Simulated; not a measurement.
Reactions of Ge₃H₁₂Si₂, SMILES `[SiH3][GeH2][GeH2][SiH2][GeH3]`.

Calculated with an electronic-structure code (gas phase, PBE0-D4/def2-TZVP geometries, no zero-point term in ΔE). CBS: MP2 limit from def2 TZ/QZ plus the TZ coupled-cluster correction, frozen cores. This one scheme is used for every species. Functionals use def2-TZVPP. B3LYP here is the variant with VWN-RPA as its local correlation; programs differ in this. def2 core potentials past Kr. For Ge, Sb outer-core shells are correlated without core-valence functions, which leaves a few kJ/mol of doubt a bond. Scalar relativity is left out up to krypton. Each species was taken in one conformer, which may not be the lowest.

| reaction | CCSD(T)/CBS(def2) (kJ/mol) |
| --- | --- |
| `[SiH3][GeH2][GeH2][SiH2][GeH3]` + `F[SiH](F)S` → `F[SiH](F)S[SiH3]` + `[GeH3][SiH2][GeH2][GeH3]` | -36 |
| `[SiH3][GeH2][GeH2][SiH2][GeH3]` + `[CH3][SbH][SH]` → `[CH3][Sb]([SiH3])[SH]` + `[GeH3][SiH2][GeH2][GeH3]` | -11 |
| `[SiH3][GeH2][GeH2][SiH2][GeH3]` + `N=CBO` → `N=C([SiH3])BO` + `[GeH3][SiH2][GeH2][GeH3]` | ? |
| `[SiH3][GeH2][GeH2][SiH2][GeH3]` + CH₃SH → `C[S][GeH2][SiH3]` + `[GeH3][SiH2][GeH3]` | ? |
| `[SiH3][GeH2][GeH2][SiH2][GeH3]` + HCl → `[SiH3][GeH2][Cl]` + `[GeH3][SiH2][GeH3]` | -20 |
| `[SiH3][GeH2][GeH2][SiH2][GeH3]` + `C#C` → `C#[C][GeH2][SiH3]` + `[GeH3][SiH2][GeH3]` | 31 |
| `[SiH3][GeH2][GeH2][SiH2][GeH3]` + `NBS` → `[SiH3]NBS` + `[GeH3][SiH2][GeH2][GeH3]` | -17 |
| `[SiH3][GeH2][GeH2][SiH2][GeH3]` + `C[SiH2]N` → `C[SiH2]N[SiH3]` + `[GeH3][SiH2][GeH2][GeH3]` | -30 |
| `[SiH3][GeH2][GeH2][SiH2][GeH3]` + `[SiH3][SiH2][SiH3]` → `[SiH3][SiH2][SiH2][GeH2][SiH2][GeH3]` + `[SiH3][GeH3]` | ? |
| `[SiH3][GeH2][GeH2][SiH2][GeH3]` + `CCCO` → `CCCO[SiH3]` + `[GeH3][SiH2][GeH2][GeH3]` | -62 |

Fill in the missing values. (An estimate is asked.)

Computed: `[SiH3][GeH2][GeH2][SiH2][GeH3]` + `N=CBO` → `N=C([SiH3])BO` + `[GeH3][SiH2][GeH2][GeH3]`: +49.0 kJ/mol; `[SiH3][GeH2][GeH2][SiH2][GeH3]` + CH₃SH → `C[S][GeH2][SiH3]` + `[GeH3][SiH2][GeH3]`: +2.4 kJ/mol; `[SiH3][GeH2][GeH2][SiH2][GeH3]` + `[SiH3][SiH2][SiH3]` → `[SiH3][SiH2][SiH2][GeH2][SiH2][GeH3]` + `[SiH3][GeH3]`: +12.0 kJ/mol.

Largest T1 diagnostic: 0.014, for `N=CBO`.

Wall times of runs on species here (2 to 20 atoms): PBE0-D4/def2-TZVPP single point (24 runs), 0.2 to 6.5 s each on 2 to 6 threads, plus one NVIDIA H100 GPU for 3 of the runs; PBE0-D4/def2-TZVP vibrational analysis (17 runs), 1.5 s to 5.2 min each on 2 to 4 threads, plus one NVIDIA H100 GPU for one of the runs. They ran on various AMD EPYC, Arm Neoverse and Intel Xeon processors (where recorded). Some hosts and some GPUs were shared, so the times are rough. The program was a development build.
